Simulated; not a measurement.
Harmonic frequencies (cm⁻¹) at PBE0-D4/def2-TZVP from the program: 155, 172, 207, 461, 578, 637, 661, 734, 856, 877, 888, 920, 956, 1273, 1279, 1445, 1448, 1454, 1459, 2197, 2199, 3049, 3050, 3132, 3133, 3136, 3137.

Task: Which molecule is it?
A. `C[SiH2]C`
B. `CC[SiH3]`
C. `C[Se][SiH3]`
D. `C=CC[SiH2]F`

Result: A.

Wall times of runs on species here: PBE0-D4/def2-TZVP vibrational analysis (4 runs), 81 s to 4 min each. They ran on 2 threads of AMD EPYC 7R13 (where recorded), plus one NVIDIA H100 GPU for one of the runs. Some shared hosts and GPUs; development build.
